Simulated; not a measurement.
`CO[Si]F` + `[OH][SnH2][F]` → `CO[Si]O` + `[F][SnH2][F]`  (redistribution)

Program: an electronic-structure code. Geometries: PBE0-D4/def2-TZVP. ΔE: electronic, gas phase. CCSD(T)/CBS is the MP2 limit (def2-TZVPP, def2-QZVPP) plus CCSD(T) − MP2 in def2-TZVPP, frozen cores. Functionals use def2-TZVPP. HSE06 is defined as in plane-wave codes. Elements past krypton have def2 core potentials. For Sn outer-core shells are correlated without core-valence functions, which leaves a few kJ/mol of doubt a bond. One conformer a species, not always the lowest.

```csv
level,ΔE (kcal/mol),difference from CCSD(T)/CBS
PBE-D4,1.4,-1.0
ωB97X-V,1.6,-0.8
B2PLYP,2.2,-0.2
PBE,1.4,-1.0
revPBE,1.3,-1.1
r2SCAN,1.2,-1.2
PBE0,1.4,-1.0
HSE06,1.4,-1.0
LC-ωPBE,1.3,-1.1
MP2/def2-SVP,0.7,-1.7
CCSD/def2-SVP,0.9,-1.5
CCSD(T)/def2-SVP,0.9,-1.5
HF/def2-QZVPP,1.4,-1.0
MP2/def2-QZVPP,2.6,0.2
HF/CBS(def2),1.3,-1.1
MP2/CBS(def2),2.6,0.2
CCSD(T)/CBS,2.4,0
```

Largest T1 diagnostic among the species: 0.014.

At CCSD(T), def2-SVP lies −1.5 kcal/mol from the extrapolated value and def2-TZVPP +0.1 kcal/mol. In def2-TZVPP, CCSD(T) changes the Hartree–Fock value by +0.9 kcal/mol (the triples alone add −0.0 kcal/mol) and MP2 changes it by +1.2 kcal/mol.

CCSD(T)/CBS has its own doubt, a few kJ/mol and more with outer-core shells, so smaller differences from it don't rank the levels.

Wall times of runs on species here (5 to 8 atoms): PBE-D4/def2-TZVPP single point (4 runs), 0.85 to 2.1 s each; PBE0-D4/def2-TZVP vibrational analysis (4 runs), 9.5 to 85 s each. They ran on 2 threads of AMD EPYC 7R13 (where recorded). Some hosts were shared, so the times are rough. The program was a development build.
